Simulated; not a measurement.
Results of a calculation; reference values are marked as such.
Orbital eigenvalues (eV) of neutral curium, [Rn] 5f7 6d1 7s2, at several levels of relativity; Dirac values are averaged over j with weights 2j + 1. Spin-unpolarised spherical Kohn-Sham, PBE, point nucleus unless stated (finite: rms radius 5.8153 fm), a radial shooting solver on a logarithmic mesh with Libxc functionals. A level marked "c x" has the speed of light scaled by that factor and shares open shells by 2j + 1; other Dirac levels either fill j = l - 1/2 first or share by 2j + 1.

shell  non-rel.  scalar-rel.  scalar-rel., finite nucleus  Dirac, 2j+1 shares, finite nucleus  change of magnitude, last against first (%)
4s      -1266.7      -1642.3                      -1639.1                             -1631.6                                       +28.81
4p      -1128.6      -1240.3                      -1240.5                             -1263.3                                       +11.93
4d      -870.72      -862.23                      -862.36                             -858.76                                        -1.37
4f      -511.71      -470.31                      -470.42                             -467.79                                        -8.58
5s      -278.45      -374.32                      -373.47                             -371.53                                       +33.43
5p      -223.49      -247.49                      -247.55                             -253.41                                       +13.39
5d      -126.60      -121.04                      -121.08                             -120.44                                        -4.87
6s      -39.549      -56.052                      -55.889                             -55.558                                       +40.48
6p      -24.277      -25.950                      -25.969                             -27.115                                       +11.69
5f      -14.846      -6.7996                      -6.8236                             -6.6437                                       -55.25
6d      -3.6597      -2.0068                      -2.0164                             -2.0428                                       -44.18
7s      -3.5601      -4.5268                      -4.5164                             -4.5258                                       +27.13

Timing: 4 timed runs behind this took 0.17 to 0.23 s of wall time each, on one thread (processor not recorded).
